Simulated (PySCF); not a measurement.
# Magnetic susceptibility: `C=C1C[C@@H](C)C1=C`, C$_{7}$H$_{10}$

Geometry:
```
atom   x (Å)   y (Å)   z (Å)
  C1  -1.991  -1.533   0.272
  C2  -0.882  -0.811   0.312
  C3   0.556  -1.124   0.648
  C4   0.899   0.365   0.397
  C5   1.885   0.637  -0.727
  C6  -0.560   0.592   0.054
  C7  -1.250   1.648  -0.346
  H8  -1.990  -2.583   0.511
  H9  -2.938  -1.099   0.001
 H10   0.719  -1.474   1.667
 H11   1.035  -1.815  -0.044
 H12   1.212   0.894   1.301
 H13   1.948   1.705  -0.925
 H14   2.876   0.275  -0.459
 H15   1.564   0.137  -1.639
 H16  -2.305   1.588  -0.554
 H17  -0.784   2.610  -0.478
```

The calculation used PySCF 2.14.0, GIAO B3LYP/pcSseg-1 magnetisability, rotational g tensor and spin-rotation constants, non-relativistic, gas phase. Geometry: GFN2-xTB.

Task: What are the magnetisability and the molar susceptibility?

Result: Isotropic -1051 × 10⁻³⁰ J/T², or -63.3 × 10⁻⁶ cm³/mol; principal values -1177, -1006, -970 × 10⁻³⁰ J/T², anisotropy 192 × 10⁻³⁰ J/T² (root of half the summed squared differences of the principal values). The susceptibility is in cgs units.

Task: Split it along the inertial axes a, b, c into diamagnetic and paramagnetic parts about the centre of mass, with the quadrupole moment.

Result: 
| axis | χ (10⁻⁶ cm³/mol) | diamagnetic (10⁻⁶ cm³/mol) | paramagnetic (10⁻⁶ cm³/mol) | summed x² of all electrons (Å²) | quadrupole Θ (D Å) |
| --- | --- | --- | --- | --- | --- |
| a | -61.6 | -413.4 | 351.9 | 123.8 | +1.46 |
| b | -58.7 | -611.7 | 553.1 | 77.1 | +2.22 |
| c | -69.7 | -852.1 | 782.4 | 20.4 | -3.68 |

Anisotropies 2χaa − χbb − χcc = +5.2 and 2χbb − χaa − χcc = +14.0 × 10⁻⁶ cm³/mol. Θ is traceless in Buckingham's convention.

Task: And the rotational g tensor?

Result: 
| axis | rotational constant (GHz) | g | nuclear part | electronic part |
| --- | --- | --- | --- | --- |
| a | 4.0191 | -0.0310 | 0.6333 | -0.6644 |
| b | 2.4643 | -0.0229 | 0.6174 | -0.6403 |
| c | 1.6772 | -0.0042 | 0.6123 | -0.6165 |

Asymmetric top; isotopes 12C, 1H; no vibrational averaging.

Cost: the PySCF run behind this (17 atoms in its input) took 38 s (wall time) on one thread of Arm Neoverse N1, with a peak memory of 0.78 GiB. The host was shared, so the time is rough.
